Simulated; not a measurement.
Results at the PBE0-D4/def2-TZVP geometry: HOMO energy (PBE/def2-TZVPP) -7.15 eV; LUMO energy (B3LYP/def2-TZVPP) 0.73 eV; LUMO energy (PBE0/def2-TZVPP) 1.04 eV.

Each molecule was computed in one conformer, which needn't be the lowest.

Q: Which molecule gave them?
A. `C1[C@H]2C[C@@H]12`
B. `Cl/C=C/Cl`
C. `CCCCCCCCC`
D. `CCc1cccc(C(=O)O)c1`

A: C. The others give `Cl/C=C/Cl`: -6.16, -0.85, -0.63; `C1[C@H]2C[C@@H]12`: -5.84, 1.45, 1.80; `CCc1cccc(C(=O)O)c1`: -6.32, -1.59, -1.40.

B3LYP here is the variant with VWN-RPA as its local correlation; programs differ in this.

Wall times of runs on species here: PBE0-D4/def2-TZVP vibrational analysis (2 runs), 24 to 38 s each. They ran on 4 threads of Arm Neoverse V1. Shared hosts; development build.
